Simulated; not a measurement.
Reactions of `C[O][Zn][O][SiH3]`.

Computed with an electronic-structure code on PBE0-D4/def2-TZVP structures; ΔE is electronic, products minus reactants. CCSD(T)/CBS adds triple-zeta CCSD(T) − MP2 to the extrapolated MP2 energy (def2 sets, frozen cores). This one scheme is used for every species. Double bonds are as drawn, so ΔE can hold a change between cis and trans. DFT in def2-TZVPP. B3LYP here is the variant with VWN-RPA as its local correlation; programs differ in this. Elements past krypton have def2 core potentials. For Sn, Te outer-core shells are correlated without core-valence functions, which leaves a few kJ/mol of doubt a bond. Scalar relativity is left out up to krypton. One conformer a species, not always the lowest.

```csv
reaction,B3LYP-D4 (kJ/mol),HF/CBS(def2) (kJ/mol),r2SCAN-D4 (kJ/mol),CCSD(T)/CBS(def2) (kJ/mol)
`C[O][Zn][O][SiH3]` + `[OH][SnH3]` → `[SiH3][O][SnH3]` + `C[O][Zn][OH]`,1,7,1,1
`C[O][Zn][O][SiH3]` + `CC[SiH2]O` → `O[SiH2]CC[SiH3]` + `C[O][Zn][OH]`,115,155,113,117
`C[O][Zn][O][SiH3]` + `CC(F)[SiH3]` → `CC(F)[SiH2][SiH3]` + `C[O][Zn][OH]`,102,142,96,104
`C[O][Zn][O][SiH3]` + `O[SiH2][SiH3]` → `CO[SiH2][SiH3]` + `[OH][Zn][O][SiH3]`,-14,-13,-12,-16
`C[O][Zn][O][SiH3]` + HCl → `[SiH3][O][Zn][Cl]` + CH₃OH,-100,-127,-101,-105
`C[O][Zn][O][SiH3]` + `C/N=C\N` → `C/N=C/N[SiH3]` + `C[O][Zn][OH]`,42,63,44,44
`C[O][Zn][O][SiH3]` + `OB(O)[TeH]` → `OB(O)[Te][SiH3]` + `C[O][Zn][OH]`,41,76,37,39
`C[O][Zn][O][SiH3]` + `C#CS[SiH3]` → `[SiH3]C#CS[SiH3]` + `C[O][Zn][OH]`,62,90,57,65
`C[O][Zn][O][SiH3]` + `C=C[Si](N)(F)OC` → `C=C[Si](N)(F)O[SiH3]` + `C[O][Zn][O]C`,11,18,13,16
`C[O][Zn][O][SiH3]` + `NC(N)=O` → `CNC(N)=O` + `[OH][Zn][O][SiH3]`,-35,-29,-37,-42
```

Largest T1 diagnostic: 0.017, for `C[O][Zn][OH]`.

Wall-clock times of runs on species here (2 to 15 atoms): PBE0-D4/def2-TZVPP single point (25 runs), 0.2 to 4.3 s each on 2 to 4 threads, plus one NVIDIA H100 GPU for 4 of the runs; PBE0-D4/def2-TZVP vibrational analysis (19 runs), 1.5 s to 3.2 min each on 2 to 4 threads, plus one NVIDIA H100 GPU for 2 of the runs. They ran on various AMD EPYC, Arm Neoverse and Intel Xeon processors (where recorded). Some hosts and some GPUs were shared, so the times are rough. The program was a development build.
